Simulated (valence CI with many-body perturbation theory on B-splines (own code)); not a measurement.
## Db¹⁰⁰⁺: calculated level list

Level of theory: valence CI with perturbative core correlation (CI+MBPT): three valence electrons over a frozen Dirac-Fock core [He], radial functions for each j: 11 s, 11 p, 10 d, 8 f, 5 g, 2 h, with the one-electron correlation potential Σ1 (screened to all orders), the two-electron term Σ2, the three-electron term Σ3, Breit, model QED; selected single and double excitations, second order for the rest, scaled by the run's own slope (own B-spline code, finite nucleus).

The last digits are not significant, and no measured levels were compared; by estimate large intervals hold to a few tenths of a per cent, small ones and those within an open d or f shell to about a per cent.

Levels 181 to 195 of 195, with energies above the lowest level, (2s^2 2p1/2) J=1/2. "Leading %" is the weight of the configuration and term that name the level; weights of strongly mixed levels are sums over their largest components and can fall short, so below about 35 % the name and the second component can differ from the true leading terms, or belong to a minority configuration. In the jj column 3d3/2^4 stands for four electrons in 3d with j = 3/2. Lifetimes count E1, E2, E3, M1 and M2 decay at the calculated energies, and are blank where another channel may lead or the interval is too uncertain; long ones can be off by a factor of two.

| No. | Configuration | Term | J | E (× 10³ cm⁻¹) | Leading % | g | Lifetime | Leading jj |
| --- | --- | --- | --- | --- | --- | --- | --- | --- |
| 181 | 2s2p5f | ²F | 7/2 | 316570 | 31 | 1.132 | 1.26 fs | 2s 2p1/2 5f7/2 (100 %) |
| 182 | 2s2p5g | ²H° | 9/2 | 316570 | 43 | 0.954 | 2.14 fs | 2s 2p1/2 5g7/2 (100 %) |
| 183 | 2s2p5g | ⁴H° | 7/2 | 316570 | 32 | 0.899 | 2.13 fs | 2s 2p1/2 5g7/2 (100 %) |
| 184 | 2s2p5g | ²F° | 5/2 | 316570 | 44 | 0.779 | 2.13 fs | 2s 2p1/2 5g7/2 (100 %) |
| 185 | 2s2p5f | ²D | 5/2 | 316580 | 42 | 1.106 | 1.26 fs | 2s 2p1/2 5f7/2 (100 %) |
| 186 | 2s2p5g | ²H° | 11/2 | 316820 | 44 | 1.122 | 2.20 fs | 2s 2p1/2 5g9/2 (100 %) |
| 187 | 2s2p5g | ⁴F° | 9/2 | 316820 | 32 | 1.105 | 2.20 fs | 2s 2p1/2 5g9/2 (100 %) |
| 188 | 2s2p5g | ²F° | 7/2 | 316820 | 42 | 1.074 | 2.20 fs | 2s 2p1/2 5g9/2 (100 %) |
| 189 | 2p²5p | ²P° | 3/2 | 319160 | 37 | 1.322 | 1.79 fs | 2p1/2^2 5p3/2 (98 %) |
| 190 | 2p²5d | ²D | 3/2 | 319250 | 44 | 0.787 | 1.56 fs | 2p1/2^2 5d3/2 (98 %) |
| 191 | 2p²5d | ²D | 5/2 | 320200 | 38 | 1.189 | 636 as | 2p1/2^2 5d5/2 (98 %) |
| 192 | 2p²5f | ²F° | 5/2 | 320230 | 43 | 0.845 | 1.23 fs | 2p1/2^2 5f5/2 (98 %) |
| 193 | 2p²5f | ²F° | 7/2 | 320660 | 39 | 1.132 | 1.27 fs | 2p1/2^2 5f7/2 (98 %) |
| 194 | 2p²5g | ²G | 7/2 | 320660 | 42 | 0.877 | 2.13 fs | 2p1/2^2 5g7/2 (98 %) |
| 195 | 2p²5g | ²G | 9/2 | 320910 | 39 | 1.100 | 2.20 fs | 2p1/2^2 5g9/2 (98 %) |

Timing: the run behind this needed 70 s on one thread of AMD EPYC 7R43 (Zen 3). The host was shared, so the time is rough.
